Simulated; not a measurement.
Compare A (`N/C=[CH]/[SnH3]`) with its isomer B (`C=[N][SnH2][CH3]`).

Program: an electronic-structure code. Geometries: PBE0-D4/def2-TZVP. ΔE: electronic, gas phase. CBS: MP2 limit from def2 TZ/QZ plus the TZ coupled-cluster correction, frozen cores. Functionals use def2-TZVPP. B3LYP here is the variant with VWN-RPA as its local correlation; programs differ in this. def2 core potentials past Kr. For Sn outer-core shells are correlated without core-valence functions, which leaves a few kJ/mol of doubt a bond. Each species was taken in one conformer, which may not be the lowest.

**Question.** Which isomer does CCSD(T)/CBS put lower? Give the gap. (Best estimate.)

**Answer.** Computed: B, by 21.9 kJ/mol.

**Question.** Give E(B) − E(A) in kJ/mol with B2PLYP, MP2/def2-TZVPP, B3LYP-D4, CCSD(T)/def2-TZVPP, PBE0-D4, PBE-D4, r2SCAN-D4. (Best estimate.)

**Answer.** Computed: B2PLYP -18.1, MP2/def2-TZVPP -20.0, B3LYP-D4 -14.4, CCSD(T)/def2-TZVPP -20.6, PBE0-D4 -3.6, PBE-D4 -7.3, r2SCAN-D4 -8.5. None reverses the order clearly.

Largest T1 diagnostic: 0.013.

From PBE to PBE0 (25 % exact exchange), in def2-TZVPP and without D4, E(B) − E(A) moves by +3.7 kJ/mol.

Wall times of runs on species here (11 atoms): PBE-D4/def2-TZVPP single point (2 runs), 2 to 2.3 s each; CCSD(T)/def2-TZVPP single point (2 runs), 2.7 to 2.8 min each. They ran on 4 threads of Arm Neoverse V2. The hosts were shared with other jobs. The program was a development build.
